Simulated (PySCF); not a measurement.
# Assigning NMR signals

Numbering as in the mapped SMILES `[CH3:1][c:2]1[o:3][c:4]([C:5](=[O:6])[Cl:7])[cH:8][c:9]1[SiH3:10]`. Hydrogens are named by the atom that carries them.

- NMR shieldings at PBE0/pcSseg-1/GIAO
- GFN2-xTB structure
- run in PySCF
- no solvent, one conformer, fast rotation and ring inversion assumed for equivalent nuclei, no relativistic terms

Scale: 13C (σ = 186.93 ppm), 1H (σ = 31.72 ppm) vs TMS (reference shieldings calculated alike).

(1) Assign these signals to the numbered atoms. 13C{1H} NMR (computed): δ 173.2, 162.8, 150.0, 138.7, 115.9, 17.0.

(2) Assign these signals to the numbered atoms. 1H NMR (500 MHz, computed): δ 7.73 (s, 1H), 4.46 (s, 3H), 2.63 (s, 3H).

## Answers

(1) 
```tsv
δ (ppm)	atoms	environment	reason
173.2	C2	substituted aromatic carbon next to the ring oxygen	–
162.8	C5	carbonyl carbon	–
150.0	C4	substituted aromatic carbon next to the ring oxygen	–
138.7	C8	aromatic CH	the aromatic region
115.9	C9	substituted aromatic carbon	–
17.0	C1	methyl carbon on an aromatic ring	saturated and bonded to C and H only
```

(2) 
| δ (ppm) | atoms | environment | reason |
| --- | --- | --- | --- |
| 7.73 | H(C8) | hydrogen on an aromatic CH | ring current plus the deshielding of an ortho carbonyl group |
| 4.46 | H(Si10) | hydrogen on a silicon bonded to C | – |
| 2.63 | H(C1) | hydrogen on a methyl carbon on an aromatic ring | benzylic-type position, deshielded by the ring |

Carbons that carry Cl, above all several Cl atoms, come out too deshielded, partly because spin–orbit coupling is missing. Shifts are as computed. Against solution values, carbons near 30 ppm lie about +3 ppm off and those near 130 ppm about +5 ppm; carbons on Cl a further +6 ppm. Of 1211 compounds with measured shifts, 218 miss one by over three times the rms of a fit or turn the order of signals round; such compounds aren't used in these exercises. Multiplicities follow the n + 1 count of equivalent neighbours, as no J values were calculated; m marks all less simple cases, F and P coupling included.

Run time: the PBE0/pcSseg-1 NMR shielding run behind this (17 atoms in its input) needed 58 s on one thread of Arm Neoverse V1, with a peak memory of 0.93 GiB. The host was shared with other jobs, which can slow a run.
